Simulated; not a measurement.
H2BFGe, SMILES `[BH2][Ge][F]` (charge 0, multiplicity 3).

Cartesian coordinates (Å):
SMILES: [BH2][Ge][F]
```xyz
5

B     -0.8191    -0.1071    -0.0088
Ge     1.1329    -0.6491     0.2460
F      2.2429     0.6783    -0.0890
H     -1.6257    -0.9466     0.1985
H     -0.9311     1.0244    -0.3467
```
Charge 0, spin multiplicity 3.

Question: Give the CASSCF energy and the corrected energy for frozen-core SC-NEVPT2@CASSCF(2e,2o)/cc-pVTZ // B3LYP-D3(BJ)/def2-TZVP.

Answer: 
The CASSCF energy is -2200.7005 Ha (for a triplet with two electrons in two orbitals, this is the ROHF energy). The corrected energy is -2201.2125 Ha.
